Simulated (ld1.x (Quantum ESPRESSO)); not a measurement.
Pseudopotential generation for niobium: ultrasoft, BLYP, scalar-relativistic.

- Element: Nb
- Generator: ld1.x (Quantum ESPRESSO) 7.5
- Type: ultrasoft
- Functional: BLYP
- Relativity: scalar-relativistic
- Frozen core: [Ar] 3d10
- Valence charge: 13
- Reference configuration: 4s2 4p6 4d4 5s1 5p0
- Partial waves: 4s (bound): rcut 1.50, rcutus 1.80 bohr; 5s (bound): rcut 1.50, rcutus 1.80 bohr; 4p (bound): rcut 1.90, rcutus 2.25 bohr; 5p (bound, empty): rcut 1.90, rcutus 2.25 bohr; 4d (bound): rcut 1.95, rcutus 2.55 bohr; 4d channel at 0.4 Ry: rcut 1.95, rcutus 2.55 bohr; 4f channel at -0.05 Ry: rcut 1.95, rcutus 2.45 bohr; 4f channel at 1.25 Ry: rcut 1.95, rcutus 2.45 bohr
- Local potential: all-electron potential smoothed inside 1.80 bohr (lloc = -1)
- Core correction: Bessel-smoothed model core inside 1.05 bohr
- Augmentation charge: built from norm-conserving waves at rcut, not smoothed further

All-electron outer shells of the reference configuration (BLYP, scalar-relativistic, ld1.x):

```json
{"shell": "3p", "level (eV)": "-346.65", "outermost node (bohr)": "0.17", "outermost maximum (bohr)": "0.39"}
{"shell": "3d", "level (eV)": "-196.21", "outermost node (bohr)": "–", "outermost maximum (bohr)": "0.33"}
{"shell": "4s", "level (eV)": "-58.28", "outermost node (bohr)": "0.53", "outermost maximum (bohr)": "1.02"}
{"shell": "4p", "level (eV)": "-34.37", "outermost node (bohr)": "0.54", "outermost maximum (bohr)": "1.12"}
{"shell": "5s", "level (eV)": "-3.93", "outermost node (bohr)": "1.40", "outermost maximum (bohr)": "3.08"}
{"shell": "4d", "level (eV)": "-2.92", "outermost node (bohr)": "0.55", "outermost maximum (bohr)": "1.51"}
{"shell": "5p", "level (eV)": "-1.06", "outermost node (bohr)": "1.63", "outermost maximum (bohr)": "4.31"}
```

**Question.** Does the generator finish with these settings?

**Answer.** No. ld1.x (Quantum ESPRESSO) 7.5 stopped with "chargeps: negative rho": the pseudo-density turned negative during the self-consistent test, most likely because a state had been found with a wrong node count and its wave set to zero before. Before that it printed "Warning: n=2, l=1 expected 0 nodes, found 1".

Run time: the calculation behind this lasted 0.57 s of wall time on one thread (processor not recorded).
